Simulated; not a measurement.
Born–Oppenheimer molecular dynamics of BClH$_{6}$N$_{2}$ (10 atoms, charge 0, multiplicity 1). It starts at the highest image of a converged band. Of that band: The profile has 2 maxima (images 3, 5) with wells between them (image 4): this band takes more than one step, which may be the mechanism or a detour left from its start path. A structure lower than the first end lies on the path between it and the top, so the climb from that side starts below the end, which may itself be a saddle point or a shallow side well. Neighbouring images differ by up to 1.9 eV, so the band resolves the path poorly. A vibrational analysis at the climbing image gives one clearly imaginary mode, 712i cm⁻¹: a first-order saddle point.

Computed with RKS BLYP-D4/def2-SVPD.

```yaml
ensemble: NVE (velocity Verlet)
time_step: 0.5 fs
steps_asked: 200
starting_velocities_drawn_for: 100 K
seed: 8342
```

First frame:

```xyz
10
Properties=species:S:1:pos:R:3
B -0.033 0.230 -0.116
H 0.132 -0.170 1.253
N 1.245 0.019 -0.694
H 1.376 0.169 -1.693
H 2.109 0.102 -0.164
N -1.289 -0.104 -0.680
H -2.156 0.359 -0.424
H -1.378 -0.818 -1.399
Cl -0.391 2.385 0.785
H 0.000 0.728 1.303
```

**Question.** What does the run give?

**Answer.** All steps were run.

```json
{
 "steps done": "200",
 "time covered": "100 fs",
 "mean temperature over the second half": "1094 K",
 "spread of the potential energy over the second half": "9.9 meV per atom",
 "mean potential energy of the second half above the start": "-102.8 meV per atom"
}
```

The conserved energy stayed within 0.13 meV per atom of its start (net change 0.056 meV per atom), so the integration is sound. The kinetic energy rose, since the run started high on the potential surface and went downhill. It ends in pieces (BH5N2 + ClH), so much of that is their flight and rotation, not heat. A run of 0.1 ps of so small a system gives no equilibrium averages. The orbitals stay closed-shell, which can raise the energy where a bond breaks towards radicals; this wasn't checked here.

**Question.** What happens to the structure?

**Answer.** Between its relaxed ends the band would form B1–Cl9, H2–H10 and break B1–H2, Cl9–H10. These pairs go: B1–Cl9 2.36 → 5.10 Å, H2–H10 0.91 → 4.90 Å, B1–H2 1.44 → 1.19 Å, Cl9–H10 1.78 → 1.39 Å. In the last frame they stand as before the step (other bonds may differ from the relaxed reactants and products). It ends as BH5N2 + ClH. Pairs count as bonded within 1.25 times the sum of covalent radii (0.12 Å more for H–H). Another seed would give other details.

**Question.** How do temperature and energy run in time?

**Answer.** 
```json
{"time (fs)": "0", "T (K)": "100", "potential energy less start (eV)": "0.000", "conserved less start (meV/atom)": "0.00"}
{"time (fs)": "5", "T (K)": "76", "potential energy less start (eV)": "0.025", "conserved less start (meV/atom)": "0.01"}
{"time (fs)": "10", "T (K)": "108", "potential energy less start (eV)": "-0.008", "conserved less start (meV/atom)": "0.02"}
{"time (fs)": "15", "T (K)": "261", "potential energy less start (eV)": "-0.167", "conserved less start (meV/atom)": "0.01"}
{"time (fs)": "20", "T (K)": "429", "potential energy less start (eV)": "-0.340", "conserved less start (meV/atom)": "0.04"}
{"time (fs)": "25", "T (K)": "779", "potential energy less start (eV)": "-0.702", "conserved less start (meV/atom)": "-0.02"}
{"time (fs)": "30", "T (K)": "979", "potential energy less start (eV)": "-0.909", "conserved less start (meV/atom)": "-0.01"}
{"time (fs)": "35", "T (K)": "1020", "potential energy less start (eV)": "-0.951", "conserved less start (meV/atom)": "0.06"}
{"time (fs)": "40", "T (K)": "1028", "potential energy less start (eV)": "-0.959", "conserved less start (meV/atom)": "0.06"}
{"time (fs)": "45", "T (K)": "1134", "potential energy less start (eV)": "-1.069", "conserved less start (meV/atom)": "-0.04"}
{"time (fs)": "50", "T (K)": "1159", "potential energy less start (eV)": "-1.096", "conserved less start (meV/atom)": "-0.05"}
{"time (fs)": "55", "T (K)": "1095", "potential energy less start (eV)": "-1.030", "conserved less start (meV/atom)": "-0.07"}
{"time (fs)": "60", "T (K)": "1075", "potential energy less start (eV)": "-1.009", "conserved less start (meV/atom)": "-0.08"}
{"time (fs)": "65", "T (K)": "1095", "potential energy less start (eV)": "-1.029", "conserved less start (meV/atom)": "0.03"}
{"time (fs)": "70", "T (K)": "1164", "potential energy less start (eV)": "-1.099", "conserved less start (meV/atom)": "0.08"}
{"time (fs)": "75", "T (K)": "1180", "potential energy less start (eV)": "-1.116", "conserved less start (meV/atom)": "0.04"}
{"time (fs)": "80", "T (K)": "1220", "potential energy less start (eV)": "-1.160", "conserved less start (meV/atom)": "-0.10"}
{"time (fs)": "85", "T (K)": "1185", "potential energy less start (eV)": "-1.123", "conserved less start (meV/atom)": "-0.11"}
{"time (fs)": "90", "T (K)": "1020", "potential energy less start (eV)": "-0.951", "conserved less start (meV/atom)": "0.00"}
{"time (fs)": "95", "T (K)": "900", "potential energy less start (eV)": "-0.826", "conserved less start (meV/atom)": "0.06"}
{"time (fs)": "100", "T (K)": "931", "potential energy less start (eV)": "-0.859", "conserved less start (meV/atom)": "0.06"}
```

The run took 3.7 min on 4 threads of Arm Neoverse V2, on a shared host, peak memory 0.17 GiB.
